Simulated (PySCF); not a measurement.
# Frontier orbitals and the lowest excitations

Species: C6H11N.
Z-matrix (Å and degrees, GFN2-xTB geometry), rows numbered from 1:
```
C 
C   1  1.3324
N   2  1.3612  1  126.52
C   3  1.4435  2  123.83  1     1.96
C   4  1.5282  3  103.98  2   168.77
C   5  1.5280  4  102.74  3    29.90
C   3  1.4434  2  123.67  1  -179.18
H   1  1.0734  2  120.44  3  -179.73
H   1  1.0744  2  122.78  3     0.19
H   2  1.0826  1  120.22  3  -179.87
H   4  1.0947  3  110.83  2    47.82
H   4  1.1000  3  110.45  2   -71.96
H   5  1.0910  4  110.00  3   -87.01
H   5  1.0882  4  112.50  3   151.61
H   6  1.0909  5  109.95  4    78.94
H   6  1.0882  5  112.95  4  -159.31
H   7  1.0947  3  111.20  2    46.15
H   7  1.1013  3  110.94  2   -74.11
```

Method: PySCF 2.14.0, density-fitted response routines, TDDFT CAM-B3LYP/def2-SVPD, vertical, gas phase, core orbitals frozen in the response.

Kohn–Sham orbitals with the atoms that hold most of them (Löwdin shares over 4%, at most four atoms; ? is withheld):

```
orbital  ε (eV)                             atoms
 LUMO+2    2.01   C1 13%, C6 11%, H11 10%, H16 9%
 LUMO+1    1.93  C2 13%, H10 12%, H18 12%, C7 10%
   LUMO    1.28                                 ?
   HOMO   -6.59     N3 33%, C1 29%, C2 13%, C7 4%
 HOMO-1   -9.99                                 ?
 HOMO-2  -10.93  C6 21%, C5 20%, H15 12%, H13 12%
 HOMO-3  -11.22     C5 16%, C6 15%, C1 14%, C2 9%
```

Problem. Which atoms hold the HOMO-1, and with what shares?

Solution. C2 (bonded to C, N and H) 28%; N3 (bonded to 3 C) 19%; C1 (bonded to C and 2 H) 16%; C4 (bonded to C, N and 2 H) 9%. By element: carbon 52% or more, nitrogen 19%.

Problem. Which atoms hold the LUMO, and with what shares?

Solution. C6 (bonded to 2 C and 2 H) 12%; C5 (bonded to 2 C and 2 H) 11%; C7 (bonded to C, N and 2 H) 11%; C4 (bonded to C, N and 2 H) 8%.

Problem. The HOMO–LUMO gap is 7.87 eV. Where does the response calculation put the lowest singlet, and from which orbitals?

Solution. S1 is at 5.18 eV (f = 0.039), 2.70 eV below the gap, made of HOMO→LUMO (81%). Without the coupling terms of the response equations the lowest excitation would equal the gap.

Problem. Give energy, strength and leading configuration of S1 and S2, and follow the Löwdin shares of the leading atoms from the occupied to the empty orbital.

Solution. 
- S1 (5.18 eV, f 0.039), HOMO→LUMO (81%): N3 33% → at most 9%, C1 29% → at most 9%, C6 at most 5% → 12%, C5 at most 5% → 11%
- S2 (5.81 eV, f 0.116), HOMO→LUMO+1 (75%): N3 33% → at most 11%, C1 29% → at most 11%, C2 13% → 13%, H10 at most 5% → 12%

Löwdin shares depend on the basis, the more so with diffuse functions.

Hardware: one thread, x86-64 server, on a shared host. Cost: 63 s wall.

One conformer stands for the species.
